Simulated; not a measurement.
Reactions of CH₇BOSi (`B[SiH2]OC`).

Calculated with an electronic-structure code (gas phase, PBE0-D4/def2-TZVP geometries, no zero-point term in ΔE). CCSD(T)/CBS adds triple-zeta CCSD(T) − MP2 to the extrapolated MP2 energy (def2 sets, frozen cores). This one scheme is used for every species. DFT in def2-TZVPP. For Br, Se outer-core shells are correlated without core-valence functions, which leaves a few kJ/mol of doubt a bond. Scalar relativity is left out up to krypton. One conformer a species, not always the lowest.

```tsv
reaction	PBE-D4 (eV)	HF/CBS(def2) (eV)	CCSD/CBS(def2) (eV)
`B[SiH2]OC` + `CO[SiH2]S` → `CO[SiH2]S[SiH2]OC` + BH₃	-0.88	-0.88	-0.95
`B[SiH2]OC` + `C[Se][SiH](O)F` → `CO[SiH2][SiH](O)F` + `B[Se]C`	-0.50	-0.27	-0.37
`B[SiH2]OC` + HBr → `B[SiH2]Br` + CH₃OH	-0.13	-0.03	-0.09
`B[SiH2]OC` + `N=CBO` → `B[SiH2]C=N` + `COBO`	-0.37	-0.23	-0.24
`B[SiH2]OC` + `C=C(O)Br` → `C=C(Br)OC` + `B[SiH2]O`	-0.12	-0.04	-0.11
`B[SiH2]OC` + `N=C=CC(=N)O` → `B[SiH2]C(=N)O` + `COC=C=N`	1.85	2.13	2.00
`B[SiH2]OC` + `C=N` → `BN=C` + `CO[SiH3]`	-1.63	-1.39	-1.43
`B[SiH2]OC` + `CO[CH2][AlH][SiH3]` → `[BH2][AlH][CH2]OC` + `CO[SiH2][SiH3]`	0.00	0.47	0.25
`B[SiH2]OC` + `[SiH3]N[SiH3]` → `BN([SiH3])[SiH3]` + `CO[SiH3]`	-1.50	-1.51	-1.53
```

Question: Give the CCSD(T)/CBS values in the same order. (Best estimate.)

Answer: the program gave: -0.98, -0.41, -0.09, -0.25, -0.13, 1.97, -1.46, 0.20, -1.56 eV.

Largest T1 diagnostic: 0.016, for `BN=C`.

Wall times of runs on species here: PBE0-D4/def2-TZVP vibrational analysis (21 runs), 3.5 s to 3.5 min each. They ran on 2 to 4 threads of various AMD EPYC and Arm Neoverse processors (where recorded), plus one NVIDIA H100 GPU for one of the runs. Some shared hosts and GPUs; development build.
